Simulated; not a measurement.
Total energies of TiF4(dme) (C₄H₁₀F₄O₂Ti) from the program at PBE0-D4/def2-TZVP, gas phase (1 Eh = 27.2114 eV = 2625.5 kJ/mol). The reference geometry is relaxed at PBE0-D4/def2-SVP.

```
atom    x (Å)    y (Å)    z (Å)
 Ti1  -0.7469  -1.0439   1.2921
  F2   0.9685  -1.5339   1.2003
  F3  -2.0635   0.0036   0.6926
  O4  -0.3080  -0.9472  -0.9758
  C5  -1.4260  -0.9958  -1.8411
  C6   0.6460   0.0619  -1.2553
  C7   0.3357   1.3002  -0.4386
  O8   0.3264   0.9745   0.9397
  C9   1.5459   1.1716   1.6288
 H10  -1.0907  -1.2142  -2.8683
 H11  -2.0038  -0.0586  -1.8173
 H12  -2.0645  -1.8124  -1.4832
 H13   1.6265  -0.3524  -0.9781
 H14   0.6545   0.2912  -2.3342
 H15   1.0699   2.0991  -0.6375
 H16  -0.6684   1.6820  -0.6749
 H17   1.8179   2.2396   1.6036
 H18   2.3582   0.5588   1.2079
 H19   1.3731   0.8626   2.6668
 F20  -0.8245  -0.7027   2.9963
 F21  -1.5263  -2.5841   1.0764
```

| state | geometry | energy (Eh) |
| --- | --- | --- |
| charge 0 singlet | reference | -1557.39478 |
| charge 1 doublet | reference | -1557.01597 |
| charge 1 doublet | relaxed at PBE0-D4/def2-SVP | -1557.05065 |
| free Ti atom (triplet) | – | -849.14317 |
| free F atom (doublet) | – | -99.67617 |
| free O atom (triplet) | – | -75.01860 |
| free C atom (triplet) | – | -37.80537 |
| free H atom (doublet) | – | -0.50104 |

**Question.** Work out the vertical ionisation energy to the doublet.

**Answer.** E(charge 1 doublet) − E(charge 0 singlet) = -1557.01597 − (-1557.39478) = 0.37881 Eh = 10.31 eV. For comparison, −ε of the highest occupied level is 8.46 eV at this level, 1.85 eV less.

**Question.** How much does the charge 1 doublet relax, and what is the adiabatic ionisation energy?

**Answer.** Relaxation: -1557.01597 − (-1557.05065) = 0.03468 Eh = 0.94 eV. Adiabatic ionisation energy: 0.34413 Eh = 9.36 eV, without zero-point energy. Bonds change on the way (1 lost, 0 formed), so the relaxed form is another species. 

**Question.** What is the binding energy per atom against free atoms?

**Answer.** Atoms: 1 × (-849.14317) + 4 × (-99.67617) + 2 × (-75.01860) + 4 × (-37.80537) + 10 × (-0.50104) = -1554.11693 Eh. Binding: -1554.11693 − (-1557.39478) = 3.27785 Eh = 89.19 eV, or 4.25 eV for each of 21 atoms (no zero-point energy, no counterpoise term).

Run times: 3 timed runs behind this (PBE0-D4/def2-TZVP single point; inputs of 21 atoms) needed 16 to 38 s of wall time each, on 6 threads of Intel Xeon at 2.7 GHz. Launch command: `dft run in.yaml --threads 6 --pin off --events-out ev --progress --plain --max-ram 7833MiB`. The hosts were shared, and the program was a development build.
